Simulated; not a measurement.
Species: U IX. Configuration: [Hg] 6p4.

All-electron calculation, Dirac Kohn-Sham, PBE, spin-unpolarised, spherical densities, finite nucleus; open shells are shared between the two j in proportion to 2j + 1; Fermi nuclear charge, rms radius 5.8571 fm. Program: a radial shooting solver on a logarithmic mesh with Libxc functionals.

Energy parts (eV):
| part | energy |
|---|---|
| total | -763303.43 |
| kinetic | 933433.36 |
| electron-nucleus | -1959361.83 |
| Hartree | 275534.24 |
| exchange-correlation | -12909.21 |

Orbitals (lengths in bohr, moments of r in powers of bohr; r(90%) holds 90 % of the orbital's charge):
[
 {"orbital": "1s1/2", "occ.": "2", "eigenvalue (eV)": "-115754.9", "r(90%)": "0.0253", "<r^2>": "0.0002621"},
 {"orbital": "2s1/2", "occ.": "2", "eigenvalue (eV)": "-21710.04", "r(90%)": "0.0895", "<r^2>": "0.003861"},
 {"orbital": "2p1/2", "occ.": "2", "eigenvalue (eV)": "-20960.72", "r(90%)": "0.0775", "<r^2>": "0.002657"},
 {"orbital": "2p3/2", "occ.": "4", "eigenvalue (eV)": "-17134.20", "r(90%)": "0.0910", "<r^2>": "0.003822"},
 {"orbital": "3s1/2", "occ.": "2", "eigenvalue (eV)": "-5563.311", "r(90%)": "0.217", "<r^2>": "0.02497"},
 {"orbital": "3p1/2", "occ.": "2", "eigenvalue (eV)": "-5217.528", "r(90%)": "0.209", "<r^2>": "0.02241"},
 {"orbital": "3p3/2", "occ.": "4", "eigenvalue (eV)": "-4335.915", "r(90%)": "0.235", "<r^2>": "0.02853"},
 {"orbital": "3d3/2", "occ.": "4", "eigenvalue (eV)": "-3779.852", "r(90%)": "0.210", "<r^2>": "0.02141"},
 {"orbital": "3d5/2", "occ.": "6", "eigenvalue (eV)": "-3600.931", "r(90%)": "0.217", "<r^2>": "0.02304"},
 {"orbital": "4s1/2", "occ.": "2", "eigenvalue (eV)": "-1499.046", "r(90%)": "0.459", "<r^2>": "0.1158"},
 {"orbital": "4p1/2", "occ.": "2", "eigenvalue (eV)": "-1342.268", "r(90%)": "0.461", "<r^2>": "0.1154"},
 {"orbital": "4p3/2", "occ.": "4", "eigenvalue (eV)": "-1112.274", "r(90%)": "0.512", "<r^2>": "0.1429"},
 {"orbital": "4d3/2", "occ.": "4", "eigenvalue (eV)": "-860.3240", "r(90%)": "0.521", "<r^2>": "0.1424"},
 {"orbital": "4d5/2", "occ.": "6", "eigenvalue (eV)": "-817.9894", "r(90%)": "0.536", "<r^2>": "0.1511"},
 {"orbital": "4f5/2", "occ.": "6", "eigenvalue (eV)": "-487.0986", "r(90%)": "0.545", "<r^2>": "0.1448"},
 {"orbital": "4f7/2", "occ.": "8", "eigenvalue (eV)": "-476.0562", "r(90%)": "0.553", "<r^2>": "0.1492"},
 {"orbital": "5s1/2", "occ.": "2", "eigenvalue (eV)": "-416.4186", "r(90%)": "0.939", "<r^2>": "0.4952"},
 {"orbital": "5p1/2", "occ.": "2", "eigenvalue (eV)": "-355.1781", "r(90%)": "0.983", "<r^2>": "0.5364"},
 {"orbital": "5p3/2", "occ.": "4", "eigenvalue (eV)": "-300.0682", "r(90%)": "1.09", "<r^2>": "0.6602"},
 {"orbital": "5d3/2", "occ.": "4", "eigenvalue (eV)": "-209.1421", "r(90%)": "1.23", "<r^2>": "0.8192"},
 {"orbital": "5d5/2", "occ.": "6", "eigenvalue (eV)": "-200.7113", "r(90%)": "1.27", "<r^2>": "0.8680"},
 {"orbital": "5f5/2", "occ.": "0", "eigenvalue (eV)": "-102.5094", "r(90%)": "1.74", "<r^2>": "1.533"},
 {"orbital": "5f7/2", "occ.": "0", "eigenvalue (eV)": "-101.2322", "r(90%)": "1.76", "<r^2>": "1.574"},
 {"orbital": "6s1/2", "occ.": "2", "eigenvalue (eV)": "-143.2055", "r(90%)": "1.91", "<r^2>": "2.068"},
 {"orbital": "6p1/2", "occ.": "1.33333", "eigenvalue (eV)": "-122.7692", "r(90%)": "2.06", "<r^2>": "2.396"},
 {"orbital": "6p3/2", "occ.": "2.66667", "eigenvalue (eV)": "-110.0411", "r(90%)": "2.25", "<r^2>": "2.881"},
 {"orbital": "7s1/2", "occ.": "0", "eigenvalue (eV)": "-70.0724", "r(90%)": "3.44", "<r^2>": "6.917"}
]

The highest occupied level is 6p3/2 at -110.04 eV. The density falls to 0.001 e/bohr^3 at r = 2.98 bohr. For comparison, the ionisation energy in NIST's Atomic Spectra Database is 116 eV (theoretical). In exact Kohn-Sham theory the highest level is minus the ionisation energy; the functional's error, spin-orbit coupling or QED terms that a run lacks, the filling of open shells and the uncertainty of a tabulated value can all part the two. The electron density at the nucleus is 6.136e+06 e/bohr^3. Summed over all electrons, <r^2> = 33.23 bohr^2, which gives a Langevin (diamagnetic) susceptibility term of -26.3 x 10^-6 cm^3/mol.

Beside tabulated values, note that spin-unpolarised runs miss the spin-polarisation part of the exchange energy of open shells.

The run behind this needed 0.2 s of wall time on one thread (processor not recorded).
